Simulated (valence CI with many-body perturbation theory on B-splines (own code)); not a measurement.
Ladder of approximations for Fr³⁶⁺

Calculated by relativistic CI+MBPT: five valence electrons over a frozen Dirac-Fock core [Kr] 4d10, a basis of 7 s, 7 p, 7 d, 7 f, 4 g, 2 h functions for each j, with the one-electron correlation potential Σ1 (screened to all orders), the two-electron term Σ2, the three-electron term Σ3, Breit, model QED; selected single and double excitations, second order for the rest, scaled by the run's own slope (own B-spline code, finite nucleus).

The last digits are not significant, and no measured levels were compared; by estimate large intervals hold to a few tenths of a per cent, small ones and those within an open d or f shell to about a per cent. Core correlation moves these levels by up to 7600 cm⁻¹, and in measured spectra 5 to 20 % of such shifts remained as error; rates that hang on mixing are uncertain with them. Among the levels kept, up to 650 cm⁻¹ of a level comes from second order outside the variational space, and about a tenth of that is noise between levels of different J, which matters for small intervals. Only levels of the ground parity were solved; by the run's estimate the other parity begins above the list, which can be wrong where configurations are misplaced.

Each rung adds one term. CI alone is the Dirac-Coulomb CI over the frozen core; QED comes last and gives the full result, which names the levels. Energies are above (4f5/2^5) J=5/2 on the same rung, in cm⁻¹. A blank means that the level has no clear partner on that rung.

Levels are named by their leading jj configuration (3d3/2^4 stands for four electrons in 3d with j = 3/2), which in mixed levels can hold well under half, so a name can repeat and another be missing. Letters in brackets count levels of one name in rising energy.

| Level | CI alone |
| --- | --- |
| (4f5/2^4 4f7/2) J=7/2 [a] | 49460 |
| (4f5/2^4 4f7/2) J=5/2 | 61682 |
| (4f5/2^4 4f7/2) J=3/2 [a] | 66530 |
| (4f5/2^4 4f7/2) J=1/2 | 75078 |
| (4f5/2^4 4f7/2) J=9/2 [a] | 79997 |
| (4f5/2^4 4f7/2) J=15/2 | 93911 |
| (4f5/2^4 4f7/2) J=11/2 [a] | 95585 |
| (4f5/2^4 4f7/2) J=7/2 [b] | 97283 |
| (4f5/2^4 4f7/2) J=13/2 | 103550 |
| (4f5/2^4 4f7/2) J=9/2 [b] | 117548 |
| (4f5/2^3 4f7/2^2) J=5/2 [a] | 127874 |
| (4f5/2^4 4f7/2) J=11/2 [b] | 135581 |
| (4f5/2^3 4f7/2^2) J=9/2 [a] | 138380 |
| (4f5/2^3 4f7/2^2) J=5/2 [b] | 139412 |
| (4f5/2^3 4f7/2^2) J=15/2 [a] | 143623 |
| (4f5/2^3 4f7/2^2) J=3/2 [a] | 141222 |

Question: What do these energies become with core correlation, Breit and QED?

Answer: (4f5/2^4 4f7/2) J=7/2 [a] 50117 (+657); (4f5/2^4 4f7/2) J=5/2 61925 (+243); (4f5/2^4 4f7/2) J=3/2 [a] 67013 (+483); (4f5/2^4 4f7/2) J=1/2 74951 (-127); (4f5/2^4 4f7/2) J=9/2 [a] 79403 (-594); (4f5/2^4 4f7/2) J=15/2 89714 (-4198); (4f5/2^4 4f7/2) J=11/2 [a] 93572 (-2014); (4f5/2^4 4f7/2) J=7/2 [b] 96736 (-547); (4f5/2^4 4f7/2) J=13/2 99965 (-3585); (4f5/2^4 4f7/2) J=9/2 [b] 115483 (-2065); (4f5/2^3 4f7/2^2) J=5/2 [a] 127638 (-236); (4f5/2^4 4f7/2) J=11/2 [b] 133030 (-2551); (4f5/2^3 4f7/2^2) J=9/2 [a] 138119 (-261); (4f5/2^3 4f7/2^2) J=5/2 [b] 139209 (-202); (4f5/2^3 4f7/2^2) J=15/2 [a] 140970 (-2653); (4f5/2^3 4f7/2^2) J=3/2 [a] 142701 (+1478).

Question: How does the ionisation energy move along the ladder, and which term matters most?

Answer: CI alone 1499.6, + Σ1 1503.2, + Σ2 1516.4, + Σ3 1516.5, + Breit 1515.9, + QED 1516.0 eV. The largest step is Σ2, 13.2 eV. NIST lists 1530 ± 80 eV (theoretical).

Time and hardware: the calculation behind this took 9.8 min (wall time) on one thread of Intel Xeon at 2.3 GHz. The host was shared with other jobs, which can slow a run.
